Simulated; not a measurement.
`C[S][Zn][SH]` + NH₃ → `C[S][Zn][NH2]` + H₂S  (ligand exchange at a Zn–S bond)

Isolated molecules relaxed with PBE0-D4/def2-TZVP; ΔE leaves out vibrations. CCSD(T)/CBS is the MP2 limit (def2-TZVPP, def2-QZVPP) plus CCSD(T) − MP2 in def2-TZVPP, frozen cores. This one scheme is used for every species. DFT in def2-TZVPP. Scalar relativity is left out up to krypton. One conformer a species, not always the lowest.

CCSD(T)/CBS gives +84.0 kJ/mol.

Another level gave +77.2 kJ/mol. Which?
A. HF/def2-TZVPP
B. RPA@PBE/def2-TZVPP
C. r2SCAN-D4/def2-TZVPP
D. BLYP/def2-TZVPP

D. BLYP 77.2, r2SCAN-D4 84.4, HF/def2-TZVPP 93.4, RPA@PBE/def2-TZVPP 71.2 kJ/mol.

Largest T1 diagnostic among the species: 0.014.

In def2-TZVPP, CCSD(T) changes the Hartree–Fock value by −15.4 kJ/mol (the triples alone add −0.7 kJ/mol) and MP2 changes it by −15.6 kJ/mol. At CCSD(T), def2-SVP lies −3.8 kJ/mol from the extrapolated value and def2-TZVPP −6.0 kJ/mol. From r2SCAN to r2SCAN0 (25 % exact exchange), in def2-TZVPP and without D4, ΔE moves by +4.2 kJ/mol.

CCSD(T)/CBS has its own doubt, a few kJ/mol, so smaller differences from it don't rank the levels.

Wall times of runs on species here (3 to 9 atoms): CCSD(T)/def2-SVP single point (2 runs), 0.15 to 0.51 s each on 2 threads; PBE0-D4/def2-TZVP vibrational analysis (4 runs), 2.9 s to 2 min each on 2 to 4 threads. They ran on AMD EPYC 7R13 or Arm Neoverse V1 (where recorded). Some hosts were shared with other jobs. The program was a development build.
